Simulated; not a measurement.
lutetium atom (Lu), doublet (core potentials on Lu).

Here is a job for the program.
Input:
```yaml
crystal:
  periodic: [false, false, false]
  atoms:
    - {symbol: Lu, position_ang: [0.00000000, 0.00000000, 0.00000000]}
basis:
  gaussian:
    orbitals: def2-SV_P_.json
hamiltonian:
  xc: blyp
magnetization: {spin_polarized: true, initial_magnetization: 1}
```
The basis file holds def2-SV(P) in the JSON format of the Basis Set Exchange.

What does this run give for the total energy, number of basis functions, <S^2>?


* **total energy**: -1236.228126 Ha
* **number of basis functions**: 72
* **<S^2>**: 0.767
